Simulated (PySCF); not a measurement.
PySCF was given this input:
```python
from pyscf import gto, scf

mol = gto.Mole()
mol.atom = '''
    P    -0.992848   -0.377627   -0.021645
    P     0.992848    0.377627    0.021645
    H    -1.625562    0.270206    1.043135
    H    -1.588321    0.294713   -1.092691
    H     1.588321   -0.294713    1.092691
    H     1.625562   -0.270206   -1.043135
'''
mol.basis = '3-21g'
mol.charge = 1
mol.spin = 1
mol.verbose = 4
mol.symmetry = True
mol.build()

mf = scf.UHF(mol)
mf.kernel()
mf.analyze()
```

What does this run give for the <S^2>, total energy, nuclear repulsion energy, HOMO energy, number of basis functions?


The <S^2> is 0.784, the total energy is -679.969192 Ha and the nuclear repulsion energy is 91.1274 Eh. The HOMO energy comes out as -16.51 eV and the number of basis functions is 34.

These values belong to the state on which the SCF converged, which isn't shown to be the lowest.
